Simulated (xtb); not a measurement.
H$_{6}$NSi$_{2}$, charge -1, singlet, at a GFN2-xTB geometry (a state made from the parent by changing its charge); GFN0-xTB run with xtb 6.7.1.

Here is a job for xtb.
```
$ xtb mol.xyz --gfn 0 --chrg -1 --grad --json

# file mol.xyz
9

Si     1.53872972    -0.17008738     0.14129565
N     -0.00530870    -0.21121775    -0.48263401
Si    -1.53718298     0.23162761    -0.00067579
H      2.46243016    -0.79758725    -0.84774160
H      2.15455510     1.17085418     0.42492923
H      1.81545618    -0.90256635     1.42366662
H     -2.13681352    -0.46496800     1.18802558
H     -2.48402404    -0.06157075    -1.11544034
H     -1.79609733     1.67279906     0.33632047
```

Question: Write the output that xtb gives for this input, abridged.

Answer: 
```
   ID    Z sym.   atoms
    1   14 Si     1, 3
    2    7 N      2
    3    1 H      4-9

           -------------------------------------------------
          |                Calculation Setup                |
           -------------------------------------------------

           -------------------------------------------------
          |                 G F N 0 - x T B                 |
           -------------------------------------------------

          ...................................................
          :                      SETUP                      :
          :.................................................:
          :  # basis functions                  36          :
          :  # atomic orbitals                  34          :
          :  # shells                           20          :
          :  # electrons                        20          :
          :  electronic temp.          300.0000000     K    :
          :  accuracy                    1.0000000          :
          :  -> integral cutoff          0.2500000E+02      :
          :  -> integral neglect         0.1000000E-07      :
          ...................................................

         :::::::::::::::::::::::::::::::::::::::::::::::::::::
         ::                     SUMMARY                     ::
         :::::::::::::::::::::::::::::::::::::::::::::::::::::
         :: total energy             -11.472798906785 Eh    ::
         :: gradient norm              0.064742103669 Eh/a0 ::
         :: HOMO-LUMO gap              5.856216921065 eV    ::
         ::.................................................::
         :: H0 energy                -10.268628301412 Eh    ::
         :: repulsion energy           0.098985211686 Eh    ::
         :: electrostat energy        -1.300497355134 Eh    ::
         :: -> Gsolv                   0.000000000000 Eh    ::
         ::    -> Gsasa                0.000000000000 Eh    ::
         ::    -> Gshift               0.000000000000 Eh    ::
         :: dispersion energy         -0.002658461925 Eh    ::
         :: short-range corr.          0.000000000000 Eh    ::
         :: add. restraining           0.000000000000 Eh    ::
         :: total charge              -1.000000000000 e     ::
         :::::::::::::::::::::::::::::::::::::::::::::::::::::

           -------------------------------------------------
          |                Property Printout                |
           -------------------------------------------------

    * Orbital Energies and Occupations

         #    Occupation            Energy/Eh            Energy/eV
      -------------------------------------------------------------
         1        2.0000           -0.6677633             -18.1708
         2        2.0000           -0.6098226             -16.5941
         3        2.0000           -0.5702559             -15.5175
         4        2.0000           -0.4873725             -13.2621
         5        2.0000           -0.4770727             -12.9818
         6        2.0000           -0.4746278             -12.9153
         7        2.0000           -0.4710057             -12.8167
         8        2.0000           -0.4708503             -12.8125
         9        2.0000           -0.4532592             -12.3338
        10        2.0000           -0.4522843             -12.3073 (HOMO)
        11                         -0.2370723              -6.4511 (LUMO)
        12                         -0.2289780              -6.2308
        13                         -0.2246470              -6.1130
        14                         -0.2123859              -5.7793
        15                         -0.2055009              -5.5920
        16                         -0.1692507              -4.6055
        17                         -0.1040531              -2.8314
        18                         -0.1023213              -2.7843
        19                         -0.0988325              -2.6894
        20                         -0.0950878              -2.5875
        21                         -0.0861509              -2.3443
       ...                                ...                  ...
        34                          1.2734204              34.6515
      -------------------------------------------------------------
                  HL-Gap            0.2152120 Eh            5.8562 eV
             Fermi-level            0.0000000 Eh            0.0000 eV

     #   Z          covCN         q      C6AA      α(0)
     1  14 Si       3.641     0.695   131.278    21.207
     2   7 N        1.643    -1.153    63.981    11.835
     3  14 Si       3.641     0.695   131.278    21.207
     4   1 H        0.909    -0.190    10.129     4.979
     5   1 H        0.905    -0.213    11.892     5.395
     6   1 H        0.905    -0.214    11.974     5.414
     7   1 H        0.905    -0.213    11.892     5.395
     8   1 H        0.909    -0.190    10.129     4.979
     9   1 H        0.905    -0.214    11.974     5.414

 Mol. C6AA /au·bohr⁶  :       2585.934870
 Mol. C8AA /au·bohr⁸  :      90102.134749
 Mol. α(0) /au        :         85.822570

Wiberg/Mayer (AO) data.
largest (>0.10) Wiberg bond orders for each atom

 ---------------------------------------------------------------------------
     #   Z sym  total        # sym  WBO       # sym  WBO       # sym  WBO
 ---------------------------------------------------------------------------
     1  14 Si   4.004 --     2 N    1.252     6 H    0.888     5 H    0.888
                             4 H    0.888
     2   7 N    2.551 --     3 Si   1.252     1 Si   1.252
     3  14 Si   4.004 --     2 N    1.252     9 H    0.888     7 H    0.888
                             8 H    0.888
     4   1 H    0.898 --     1 Si   0.888
     5   1 H    0.898 --     1 Si   0.888
     6   1 H    0.898 --     1 Si   0.888
     7   1 H    0.898 --     3 Si   0.888
     8   1 H    0.898 --     3 Si   0.888
     9   1 H    0.898 --     3 Si   0.888
 ---------------------------------------------------------------------------

Topologies differ in total number of bonds
Writing topology from bond orders to xtbtopo.mol

 dipole moment from electron density (au)
     X       Y       Z
   0.0091   0.3618   0.8268  total (Debye):    2.294

           -------------------------------------------------
          | TOTAL ENERGY              -11.472798906785 Eh   |
          | GRADIENT NORM               0.064742103669 Eh/α |
          | HOMO-LUMO GAP               5.856216921065 eV   |
           -------------------------------------------------

normal termination of xtb
```
